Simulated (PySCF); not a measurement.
# `C#CCP(N)C1CC1` (C6H10NP): gas-phase deprotonation enthalpies at several levels

Coordinates in Å; atoms count from 1 in this order:
```
C     3.7114   -0.9350    0.3845
C     2.7449   -0.2280    0.3486
C     1.5459    0.5695    0.3169
P     0.1714   -0.2974    1.2507
N    -0.0534   -1.5405    0.0779
C    -1.1771    0.8436    0.7128
C    -1.6761    0.8745   -0.6996
C    -2.5421    0.3180    0.3840
H     4.5779   -1.5254    0.4100
H     1.7268    1.5356    0.7952
H     1.2154    0.7235   -0.7150
H     0.8416   -1.9852   -0.1097
H    -0.6824   -2.2577    0.4275
H    -1.1415    1.7828    1.2572
H    -1.9345    1.8287   -1.1350
H    -1.2466    0.1703   -1.3962
H    -3.4022    0.8859    0.7081
H    -2.6970   -0.7505    0.3989
```

All levels share the GFN2-xTB structures and the GFN2-xTB thermal terms; only the single-point energies (PySCF) change. Values are gas-phase deprotonation enthalpies (298 K, kJ/mol).

At M06/ma-def2-SVP (grid 1):
| quantity | value |
| --- | --- |
| C3 | 1528 |
| N5 | 1527 |
| C1 | 1540 |
| C6 | 1608 |
| C7 | 1635 |

Task: What does M06-2X/ma-def2-SVP give?

Result: C3: 1531 (change 3); N5: 1531 (change 5); C1: 1535 (change -5); C6: 1617 (change 9); C7: 1648 (change 13).

Caveats: ma-def2-SVP is a small basis, whose errors can reach tens of kJ/mol; the order of N5 and C3, of C3 and C1 is undecided: the gaps lie inside the method's error (some 20 kJ/mol, one structure a species).

Differences come from unrounded values, so a last digit can differ from that of the printed terms.

Of two timed runs behind this (inputs of 18 atoms), the shorter needed 83 s of wall time and the longer 14 min, on one thread of Arm Neoverse V1 or Intel Xeon Platinum 8259CL. The hosts were shared with other jobs, which can slow a run.
